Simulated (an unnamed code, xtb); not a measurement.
One start relaxed at several levels (xtb for GFN2-xTB, else the unnamed code in def2-TZVP; the unnamed code runs restricted): Ge2H10Si2 (intended: SMILES [GeH3][SiH2][SiH2][GeH3]), bond Ge1-H5 stretched by 0.5 A.

```xyz
14

Ge     1.0044     1.7955    -0.9448
Si    -1.1041     0.9686    -0.4793
Si    -0.9753    -1.2437    -0.2196
Ge     0.5268    -1.7164     1.4736
H      0.8993     3.8250    -1.2138
H      1.9509     1.4746     0.2399
H      1.5436     1.1237    -2.2333
H     -2.0146     1.2821    -1.5903
H     -1.6050     1.5775     0.7617
H     -0.5086    -1.8560    -1.4722
H     -2.2999    -1.7765     0.1314
H      0.0501    -1.0384     2.7832
H      0.6096    -3.2505     1.6781
H      1.9226    -1.1656     1.0853
```
Charge 0, spin multiplicity 1.

Bonds are judged by distance (1.2 times the sum of covalent radii, 1.32 for bridging hydrogen, 1.5 where pieces are held stiffly; atoms across a flat four-ring of two O, N, S or halogen bridges, and doubly bridged s-block atoms, are not joined).

```csv
level,first stationary point,lowering from it (kcal/mol),final structure,point group,Ge–Si bonds (Å),Si–Si bonds (Å),Ge–H bonds (Å),lowest mode (cm⁻¹),"rough cost (core-s, shared machine)"
GFN2-xTB,very flat minimum (lowest mode 12 cm⁻¹; its symmetry is not resolved),0.0,same bonds,C2,2.341,2.328,1.501 to 1.502,12,-
PBE,minimum,0.0,same bonds,C2,2.394,2.348,1.548 to 1.549,23,700
B3LYP (VWN5),minimum,0.0,same bonds,C2,2.399,2.353,1.541,24,2000
```

GFN2-xTB: Another start of this set ends 13.0 kcal/mol lower at this level ([SiH3][GeH2][SiH2][GeH3]; C1).
PBE: Another start of this set ends 2.60 kcal/mol lower at this level ([SiH3][GeH2][SiH2][GeH3]; C1).
B3LYP (VWN5): Another start of this set ends 3.80 kcal/mol lower at this level ([SiH3][SiH2][GeH2][GeH3]; C1).
